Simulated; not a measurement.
Reactions of C2H8O2SSn (`C[O][SnH]([SH])[O]C`).

Computed with an electronic-structure code on PBE0-D4/def2-TZVP structures; ΔE is electronic, products minus reactants. CBS: MP2 limit from def2 TZ/QZ plus the TZ coupled-cluster correction, frozen cores. This one scheme is used for every species, atoms too. Open shells (•) are unrestricted, without spin–orbit coupling. Spin–orbit coupling would lower the free atoms: a little for C, O, S; strongly for Sn. Elements past krypton have def2 core potentials. For Sn outer-core shells are correlated without core-valence functions, so the limit isn't a true one: a few kJ/mol of doubt a bond, and 10 to 20 or more in all where bonds break to atoms. One conformer a species, not always the lowest.

| reaction | CCSD/CBS(def2) (eV) | CCSD(T)/CBS(def2) (eV) |
| --- | --- | --- |
| `C[O][SnH]([SH])[O]C` + HCl → `C[O][SnH]([SH])[Cl]` + CH₃OH | -0.73 | -0.71 |
| `C[O][SnH]([SH])[O]C` + H–F → `C[O][SnH]([F])[O]C` + H₂S | 0.06 | 0.10 |
| `C[O][SnH]([SH])[O]C` + HCl → `C[O][SnH]([Cl])[O]C` + H₂S | -0.32 | -0.30 |
| `C[O][SnH]([SH])[O]C` → 2 C• + 8 H• + 2 O• + S• + Sn• | 49.52 | 50.39 |
| `C[O][SnH]([SH])[O]C` + H₂ → `C[O][SnH2][SH]` + CH₃OH | 0.14 | 0.22 |
| `C[O][SnH]([SH])[O]C` → `C[O]`• + `C[O][SnH][SH]`• | 3.64 | 3.76 |
| `C[O][SnH]([SH])[O]C` + NH₃ → `C[O][SnH]([NH2])[O]C` + H₂S | 0.69 | 0.71 |
| `C[O][SnH]([SH])[O]C` + CH₄ → `C[O][SnH]([CH3])[SH]` + CH₃OH | 0.41 | 0.42 |
| `C[O][SnH]([SH])[O]C` → `C[O][Sn][O]C` + H₂S | 0.28 | 0.31 |
| `C[O][SnH]([SH])[O]C` → `C[O][SnH2][SH]` + `C=O` | 1.48 | 1.51 |

Largest T1 diagnostic: 0.019, for `C[O]`•.

Wall-clock times of runs on species here (2 to 15 atoms): PBE0-D4/def2-TZVP vibrational analysis (11 runs), 0.15 s to 2.5 min each on 2 to 4 threads; PBE0-D4/def2-TZVP relaxation (18 runs), 0.15 to 57 s each on 2 to 4 threads, plus one NVIDIA H100 GPU for 7 of the runs. They ran on AMD EPYC 7R13 or Arm Neoverse V2 (where recorded). Some hosts and some GPUs were shared, so the times are rough. The program was a development build.
